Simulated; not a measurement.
Results of a calculation; reference values are marked as such.
All-electron atom: Lv in [Rn] 5f14 6d10 7s1.75 7p4 7d0.25 (fractional occupations, a model configuration).

Level of theory: non-relativistic Kohn-Sham, exchange-only r2SCAN, spin-polarised, spherical densities, point nucleus; open shells are filled with parallel spins first (spin-orbit coupling, left out, can overturn this in heavy ions); meta-GGA in the generalised Kohn-Sham scheme; relativity is left out, which matters for an element this heavy (a radial shooting solver on a logarithmic mesh with Libxc functionals).

Energy parts (eV):
| part | energy |
|---|---|
| total | -1210501.82 |
| kinetic | 1210501.82 |
| electron-nucleus | -2865741.52 |
| Hartree | 461797.50 |
| exchange | -17059.62 |

Orbitals (lengths in bohr, moments of r in powers of bohr; r(max) is where P^2 peaks):
| orbital | occ. | eigenvalue (eV) | <r^2> | r(max) |
|---|---|---|---|---|
| 1s up | 1 | -162696.9 | 0.0002263 | 0.008650 |
| 1s down | 1 | -162696.8 | 0.0002263 | 0.008650 |
| 2s up | 1 | -29642.01 | 0.003416 | 0.04650 |
| 2s down | 1 | -29642.01 | 0.003416 | 0.04650 |
| 2p up | 3 | -28884.14 | 0.002495 | 0.03591 |
| 2p down | 3 | -28884.13 | 0.002495 | 0.03591 |
| 3s up | 1 | -8114.616 | 0.01989 | 0.1239 |
| 3s down | 1 | -8114.612 | 0.01989 | 0.1239 |
| 3p up | 3 | -7725.805 | 0.01795 | 0.1156 |
| 3p down | 3 | -7725.792 | 0.01795 | 0.1156 |
| 3d up | 5 | -6999.320 | 0.01332 | 0.08935 |
| 3d down | 5 | -6999.307 | 0.01332 | 0.08935 |
| 4s up | 1 | -2358.485 | 0.08245 | 0.2623 |
| 4s down | 1 | -2358.468 | 0.08245 | 0.2623 |
| 4p up | 3 | -2164.326 | 0.08101 | 0.2576 |
| 4p down | 3 | -2164.306 | 0.08101 | 0.2576 |
| 4d up | 5 | -1799.316 | 0.07644 | 0.2436 |
| 4d down | 5 | -1799.295 | 0.07644 | 0.2436 |
| 4f up | 7 | -1285.494 | 0.06421 | 0.1989 |
| 4f down | 7 | -1285.475 | 0.06421 | 0.1989 |
| 5s up | 1 | -616.5602 | 0.3064 | 0.5092 |
| 5s down | 1 | -616.5111 | 0.3064 | 0.5092 |
| 5p up | 3 | -528.9599 | 0.3201 | 0.5157 |
| 5p down | 3 | -528.9083 | 0.3200 | 0.5157 |
| 5d up | 5 | -368.8645 | 0.3526 | 0.5283 |
| 5d down | 5 | -368.8068 | 0.3526 | 0.5283 |
| 5f up | 7 | -160.9296 | 0.4373 | 0.5508 |
| 5f down | 7 | -160.8554 | 0.4372 | 0.5508 |
| 6s up | 1 | -117.8932 | 1.264 | 1.005 |
| 6s down | 1 | -117.7773 | 1.264 | 1.005 |
| 6p up | 3 | -86.7746 | 1.444 | 1.055 |
| 6p down | 3 | -86.6701 | 1.442 | 1.056 |
| 6d up | 5 | -35.5633 | 2.115 | 1.200 |
| 6d down | 5 | -35.3176 | 2.074 | 1.199 |
| 7s up | 1 | -13.7068 | 7.723 | 2.310 |
| 7s down | 0.75 | -11.4764 | 7.796 | 2.284 |
| 7p up | 3 | -7.1078 | 10.69 | 2.647 |
| 7p down | 1 | -4.9946 | 11.68 | 2.662 |
| 7d up | 0.25 | -0.1385 | 855.7 | 24.81 |

The highest occupied level is 7d up at -0.138 eV. Spin moment in Bohr magnetons: 2.5. The density falls to 0.001 e/bohr^3 at r = 5.02 bohr. Summed over all electrons, <r^2> = 318.2 bohr^2, which gives a Langevin (diamagnetic) susceptibility term of -252 x 10^-6 cm^3/mol. The spin density at the nucleus is 8.999 e/bohr^3 (1s -0.083, 2s 0.032, 3s 0.065, 4s 0.038, 5s 0.075, 6s 0.520, 7s 8.353). The electron density at the nucleus is 1.135e+06 e/bohr^3. Virial ratio -V/T = 2.00000.

Cost: the run behind this needed 2.2 s (wall time) on one thread of Arm Neoverse V2. The host was shared, so the time is rough.
